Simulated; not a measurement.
Isolated molecules relaxed with PBE0-D4/def2-TZVP; ΔE leaves out vibrations. CCSD(T)/CBS is the MP2 limit (def2-TZVPP, def2-QZVPP) plus CCSD(T) − MP2 in def2-TZVPP, frozen cores. Functionals use def2-TZVPP. B3LYP here is the variant with VWN-RPA as its local correlation; programs differ in this. HSE06 is defined as in plane-wave codes. Elements past krypton have def2 core potentials. For In, Se outer-core shells are correlated without core-valence functions, which leaves a few kJ/mol of doubt a bond. Scalar relativity is left out up to krypton. Each species was taken in one conformer, which may not be the lowest.

Consider the ligand exchange at the In–C bond: `C=C(F)[CH2][InH2]` + H₂Se → `[SeH][InH2]` + `C=C(C)F`.

| level | ΔE (kJ/mol) | difference from CCSD(T)/CBS |
| --- | --- | --- |
| BLYP-D4 | -133.7 | 3.7 |
| r2SCAN0-D4 | -144.0 | -6.6 |
| HSE06-D4 | -140.7 | -3.3 |
| B2PLYP | -140.7 | -3.3 |
| revPBE | -139.8 | -2.4 |
| BLYP | -140.3 | -2.9 |
| PBE0 | -143.2 | -5.8 |
| B3LYP | -143.2 | -5.8 |
| r2SCAN0 | -145.2 | -7.8 |
| CAM-B3LYP | -140.1 | -2.7 |
| LC-ωPBE | -137.7 | -0.3 |
| CCSD(T)/def2-SVP | -136.8 | 0.6 |
| HF/def2-TZVPP | -156.4 | -19.0 |
| MP2/def2-TZVPP | -133.7 | 3.7 |
| SCS-MP2/def2-TZVPP | -134.4 | 3.0 |
| CCSD(T)/def2-TZVPP | -132.9 | 4.5 |
| CCSD(T)/CBS | -137.4 | 0 |

Largest T1 diagnostic among the species: 0.013.

In def2-TZVPP, CCSD(T) changes the Hartree–Fock value by +23.5 kJ/mol (the triples alone add +2.2 kJ/mol) and MP2 changes it by +22.7 kJ/mol. Leaving LDA and LC-ωPBE aside and taking each functional with its dispersion term where it has one, the values, not all of them listed here, spread over 13.0 kJ/mol, from BHLYP-D4 to revPBE-D4. LDA lies +3.9 kJ/mol from PBE without D4.

CCSD(T)/CBS has its own doubt, a few kJ/mol and more with outer-core shells, so smaller differences from it don't rank the levels.

Wall times of runs on species here (3 to 11 atoms): revPBE-D4/def2-TZVPP single point (4 runs), 0.45 to 2 s each on 2 to 4 threads; PBE0-D4/def2-TZVPP single point (4 runs), 0.56 to 2.9 s each on 2 to 4 threads; CCSD(T)/def2-QZVPP single point (2 runs), 7.5 to 14 s each on 2 threads, plus one NVIDIA H100 GPU for one of the runs; PBE0-D4/def2-TZVP vibrational analysis (4 runs), 4.5 s to 2.8 min each on 2 to 4 threads. They ran on various AMD EPYC and Arm Neoverse processors (where recorded). Some hosts and some GPUs were shared, and the program was a development build.
